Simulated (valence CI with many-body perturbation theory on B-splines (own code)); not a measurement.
**Ra81+: E2, M1 decay**

Computed by relativistic CI+MBPT: five valence electrons over a frozen Dirac-Fock core [He], radial functions for each j: 11 s, 11 p, 10 d, 8 f, 5 g, 2 h, with the one-electron correlation potential Σ1, the two-electron term Σ2, the three-electron term Σ3, Breit, model QED; selected CI, second order for the rest, scaled by the run's own slope (own B-spline code, finite nucleus).

The last digits are not significant, and no measured levels were compared; by estimate large intervals hold to a few tenths of a per cent, small ones and those within an open d or f shell to about a per cent. Among the levels kept, up to 8500 cm⁻¹ of a level comes from second order outside the variational space, and about a tenth of that is noise between levels of different J, which matters for small intervals.

Lines 1 to 50 of 120 in falling wavelength, among levels below 20931 eV, chosen from the decays that carry over 1 % of a level's rate. Wavelengths and rates use the calculated energies. Electric multipoles are in the length gauge, E1 and E2 with the static RPA response of the core. S is in atomic units (e²a₀⁴ for E2 and M2, e²a₀⁶ for E3), for M1 in squared Bohr magnetons. Weak lines are less certain than strong ones. Lines between different terms over intervals too small for the method are left out, as are lines whose strength nearly cancels.

Levels are named by their leading jj configuration (3d3/2^4 stands for four electrons in 3d with j = 3/2), which in mixed levels can hold well under half, so a name can repeat and another be missing. Letters in brackets count levels of one name in rising energy.

```
λ vac (nm)                               Upper                               Lower  Type   A (s⁻¹)  S (a.u.)
    0.3913          (2s^2 2p1/2 2p3/2^2) J=3/2          (2s^2 2p1/2^2 2p3/2) J=3/2    M1  2.81e+11  2.49e+00
    0.3900                (2s^2 2p3/2^3) J=3/2          (2s^2 2p1/2 2p3/2^2) J=1/2    M1  7.01e+10  6.17e-01
    0.3897  (2s^2 2p1/2 2p3/2 3p3/2) J=5/2 [a]          (2s^2 2p1/2^2 3p3/2) J=3/2    M1  1.80e+11  2.37e+00
    0.3886          (2s^2 2p1/2 2p3/2^2) J=5/2          (2s^2 2p1/2^2 2p3/2) J=3/2    M1  4.63e+10  6.05e-01
    0.3886          (2s^2 2p1/2 2p3/2^2) J=5/2          (2s^2 2p1/2^2 2p3/2) J=3/2    E2  3.72e+09  1.77e-05
    0.3884      (2s^2 2p1/2 2p3/2 3p1/2) J=1/2          (2s^2 2p1/2^2 3p1/2) J=1/2    M1  1.91e+11  8.29e-01
    0.3877  (2s^2 2p1/2 2p3/2 3p1/2) J=3/2 [a]          (2s^2 2p1/2^2 3p1/2) J=1/2    M1  1.39e+11  1.20e+00
    0.3868          (2s^2 2p3/2^2 3p1/2) J=3/2  (2s^2 2p1/2 2p3/2 3p1/2) J=3/2 [b]    M1  1.52e+11  1.31e+00
    0.3833          (2s^2 2p3/2^2 3d5/2) J=9/2      (2s^2 2p1/2 2p3/2 3d5/2) J=9/2    M1  9.59e+10  2.00e+00
    0.3814                (2s^2 2p3/2^3) J=3/2          (2s^2 2p1/2 2p3/2^2) J=5/2    M1  7.48e+10  6.15e-01
    0.3809          (2s^2 2p3/2^2 3d5/2) J=9/2  (2s^2 2p1/2 2p3/2 3d5/2) J=7/2 [a]    M1  8.68e+10  1.78e+00
    0.3801          (2s^2 2p1/2 2p3/2^2) J=1/2          (2s^2 2p1/2^2 2p3/2) J=3/2    M1  1.48e+11  6.04e-01
    0.3801          (2s^2 2p1/2 2p3/2^2) J=1/2          (2s^2 2p1/2^2 2p3/2) J=3/2    E2  2.98e+09  4.22e-06
    0.3795          (2s^2 2p3/2^2 3p1/2) J=5/2      (2s^2 2p1/2 2p3/2 3p1/2) J=5/2    M1  1.39e+11  1.69e+00
    0.3788                (2s^2 2p3/2^3) J=3/2          (2s^2 2p1/2 2p3/2^2) J=3/2    M1  2.96e+11  2.39e+00
    0.3781          (2s^2 2p3/2^2 3p1/2) J=5/2  (2s^2 2p1/2 2p3/2 3p1/2) J=3/2 [a]    M1  1.43e+11  1.72e+00
    0.3776          (2s^2 2p3/2^2 3p1/2) J=3/2      (2s^2 2p1/2 2p3/2 3p1/2) J=1/2    M1  1.22e+11  9.77e-01
    0.3690          (2s^2 2p3/2^2 3p1/2) J=1/2  (2s^2 2p1/2 2p3/2 3p1/2) J=3/2 [a]    M1  1.52e+11  5.65e-01
    0.1865          (2s^2 2p1/2^2 5g9/2) J=9/2          (2s^2 2p1/2^2 3d5/2) J=5/2    E2  3.41e+12  6.87e-04
    0.1804          (2s^2 2p1/2^2 5g7/2) J=7/2          (2s^2 2p1/2^2 3d3/2) J=3/2    E2  3.17e+12  4.32e-04
   0.09941      (2s^2 2p1/2 2p3/2 3p1/2) J=1/2          (2s^2 2p1/2 2p3/2^2) J=1/2    M1  1.17e+11  8.54e-03
   0.09936  (2s^2 2p1/2 2p3/2 3p1/2) J=3/2 [a]          (2s^2 2p1/2 2p3/2^2) J=1/2    E2  7.39e+11  2.56e-06
   0.09927      (2s^2 2p1/2 2p3/2 3p1/2) J=5/2          (2s^2 2p1/2 2p3/2^2) J=1/2    E2  1.53e+12  7.88e-06
   0.09885          (2s^2 2p1/2^2 3p1/2) J=1/2          (2s^2 2p1/2^2 2p3/2) J=3/2    E2  7.85e+12  1.32e-05
   0.09885          (2s^2 2p1/2^2 3p1/2) J=1/2          (2s^2 2p1/2^2 2p3/2) J=3/2    M1  3.55e+11  2.55e-02
   0.09884      (2s^2 2p1/2 2p3/2 3p1/2) J=1/2          (2s^2 2p1/2 2p3/2^2) J=5/2    E2  1.60e+12  2.70e-06
   0.09879  (2s^2 2p1/2 2p3/2 3p1/2) J=3/2 [a]          (2s^2 2p1/2 2p3/2^2) J=5/2    M1  2.19e+11  3.13e-02
   0.09879  (2s^2 2p1/2 2p3/2 3p1/2) J=3/2 [a]          (2s^2 2p1/2 2p3/2^2) J=5/2    E2  9.28e+10  3.12e-07
   0.09878  (2s^2 2p1/2 2p3/2 3p1/2) J=3/2 [b]          (2s^2 2p1/2 2p3/2^2) J=1/2    E2  7.80e+11  2.62e-06
   0.09870      (2s^2 2p1/2 2p3/2 3p1/2) J=5/2          (2s^2 2p1/2 2p3/2^2) J=5/2    E2  4.43e+12  2.22e-05
   0.09870      (2s^2 2p1/2 2p3/2 3p1/2) J=5/2          (2s^2 2p1/2 2p3/2^2) J=5/2    M1  1.69e+11  3.62e-02
   0.09866      (2s^2 2p1/2 2p3/2 3p1/2) J=1/2          (2s^2 2p1/2 2p3/2^2) J=3/2    E2  2.41e+12  4.02e-06
   0.09866      (2s^2 2p1/2 2p3/2 3p1/2) J=1/2          (2s^2 2p1/2 2p3/2^2) J=3/2    M1  3.03e+11  2.16e-02
   0.09862  (2s^2 2p1/2 2p3/2 3p1/2) J=3/2 [a]          (2s^2 2p1/2 2p3/2^2) J=3/2    E2  4.66e+12  1.55e-05
   0.09858          (2s^2 2p3/2^2 3p1/2) J=3/2                (2s^2 2p3/2^3) J=3/2    E2  1.58e+12  5.26e-06
   0.09858          (2s^2 2p3/2^2 3p1/2) J=3/2                (2s^2 2p3/2^3) J=3/2    M1  3.56e+11  5.06e-02
   0.09857          (2s^2 2p3/2^2 3p1/2) J=5/2                (2s^2 2p3/2^3) J=3/2    E2  5.47e+12  2.73e-05
   0.09853      (2s^2 2p1/2 2p3/2 3p1/2) J=5/2          (2s^2 2p1/2 2p3/2^2) J=3/2    E2  1.11e+12  5.52e-06
   0.09822  (2s^2 2p1/2 2p3/2 3p1/2) J=3/2 [b]          (2s^2 2p1/2 2p3/2^2) J=5/2    E2  4.35e+12  1.42e-05
   0.09805  (2s^2 2p1/2 2p3/2 3p1/2) J=3/2 [b]          (2s^2 2p1/2 2p3/2^2) J=3/2    E2  4.20e+11  1.36e-06
   0.09805  (2s^2 2p1/2 2p3/2 3p1/2) J=3/2 [b]          (2s^2 2p1/2 2p3/2^2) J=3/2    M1  1.63e+11  2.28e-02
   0.09794          (2s^2 2p3/2^2 3p1/2) J=1/2                (2s^2 2p3/2^3) J=3/2    E2  4.10e+12  6.59e-06
   0.09794          (2s^2 2p3/2^2 3p1/2) J=1/2                (2s^2 2p3/2^3) J=3/2    M1  1.84e+11  1.28e-02
   0.09257          (2s^2 2p3/2^2 3d5/2) J=9/2            (2s 2p1/2 2p3/2^3) J=5/2    E2  3.23e+11  1.96e-06
   0.09242  (2s 2p1/2 2p3/2^2 3p3/2) J=7/2 [a]        (2s 2p1/2 2p3/2^3) J=3/2 [a]    E2  1.16e+12  5.59e-06
   0.09236      (2s 2p1/2 2p3/2^2 3p3/2) J=9/2            (2s 2p1/2 2p3/2^3) J=5/2    E2  1.20e+12  7.22e-06
   0.09214  (2s^2 2p1/2 2p3/2 3p3/2) J=3/2 [b]          (2s^2 2p1/2 2p3/2^2) J=1/2    E2  1.53e+12  3.62e-06
   0.09210      (2s 2p1/2^2 2p3/2 3p3/2) J=7/2          (2s 2p1/2^2 2p3/2^2) J=5/2    E2  2.56e+12  1.21e-05
   0.09208  (2s^2 2p1/2 2p3/2 3p3/2) J=5/2 [b]          (2s^2 2p1/2 2p3/2^2) J=1/2    E2  1.61e+12  5.70e-06
   0.09203  (2s 2p1/2^2 2p3/2 3p3/2) J=1/2 [b]          (2s 2p1/2^2 2p3/2^2) J=3/2    E2  4.92e+12  5.80e-06
```

Time and hardware: the run behind this took 2.6 min (wall time) on one thread of Intel Xeon Platinum 8488C (Sapphire Rapids). The host was shared with other jobs.
